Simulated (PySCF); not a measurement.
Isomers C5H8N2O:

A. SMILES COc1cncn1C
B. SMILES CNC(=O)[C@H](C)C#N
C. SMILES N(/C=C)=C\CC(N)=O
D. `InChI=1S/C5H8N2O/c1-8-3-5-2-6-4-7-5/h2,4H,3H2,1H3,(H,6,7)`

Spectrum 1. 1H NMR (500 MHz, computed): δ 5.43 (br, 1H), 3.16 (d, 3H), 3.04 (q, 1H), 1.56 (d, 3H). 13C{1H} NMR (computed): δ 168.3 (C), 125.9 (C), 34.6 (CH), 27.2 (CH3), 21.7 (CH3).

Spectrum 2. 1H NMR (500 MHz, computed): δ 6.87 (m, 1H), 6.33 (m, 1H), 3.98 (s, 3H), 3.51 (s, 3H). 13C{1H} NMR (computed): δ 154.8 (C), 133.0 (CH), 108.2 (CH), 58.1 (CH3), 30.1 (CH3).

Spectrum 3. 1H NMR (500 MHz, computed): δ 8.57 (br s, 1H), 7.30 (m, 1H), 7.12 (m, 1H), 4.71 (s, 2H), 3.25 (s, 3H). 13C{1H} NMR (computed): δ 147.2 (C), 134.8 (CH), 119.3 (CH), 72.5 (CH2), 58.0 (CH3).

Spectrum 4. 1H NMR (500 MHz, computed): δ 8.70 (br, 1H), 8.15 (t, 1H), 7.08 (m, 1H), 5.93 (m, 1H), 5.48 (m, 1H), 4.41 (br, 1H), 3.24 (d, 2H). 13C{1H} NMR (computed): δ 169.4 (CH), 167.8 (C), 152.6 (CH), 125.0 (CH2), 45.7 (CH2).

[PySCF 2.14.0 with density-fitted response routines: geometry: GFN2-xTB; σ from GIAO-PBE0/pcSseg-1; one conformer; gas phase; rapidly exchanging positions averaged; no relativistic terms]

Shifts are taken against calculated references (same method and geometry level): 1H (σref 31.72), 13C (σref 186.93) against TMS. Where no couplings were computed, multiplicities follow the n + 1 count of equivalent neighbours, and m marks all less simple cases (inequivalent or close neighbours, rings, F or P nearby). Acid and N–H amide carbonyl carbons lie up to 10 ppm further downfield in solution (hydrogen bonding). Shifts are as computed. Against solution values, carbons near 30 ppm lie about +3 ppm off and those near 130 ppm about +5 ppm (rms about the fit 2.1 ppm; single classes can miss by 10 ppm). Of 1328 compounds with measured shifts, 309 miss one by over three times the rms of a fit or turn the order of signals round; such compounds aren't used in these exercises. Signals without a measured value on file couldn't be tested in this way; 1H shifts scatter by 0.2 ppm about their fit, and single ones miss by 0.5 ppm. Groups on amide-type nitrogens are kept apart (slow C–N rotation). OH and NH positions are gas-phase values without hydrogen bonding to other molecules.

Which spectrum belongs to which compound?

## Answers

1–B, 2–A, 3–D, 4–C.

- Spectrum 1 (B): 5 13C signals; δC 168.3 is an amide carbonyl carbon; δC 125.9 is a nitrile carbon.
- Spectrum 2 (A): 5 13C signals; δC 154.8 is an aromatic carbon bearing oxygen; δC 108.2 is an aromatic CH next to a ring nitrogen.
- Spectrum 3 (D): 5 13C signals; δC 72.5 is an sp3 CH2 bonded to O, on an aromatic ring; δC 58.0 is a methyl carbon bonded to O.
- Spectrum 4 (C): 5 13C signals; δC 167.8 is an amide carbonyl carbon; δC 152.6 is an alkene CH.

Cost: 4 timed runs behind this (PBE0/pcSseg-1 NMR shielding; inputs of 16 atoms) took 22 to 35 s of wall time each, on one thread of various AMD EPYC, Arm Neoverse and Intel Xeon processors. The hosts were shared with other jobs.
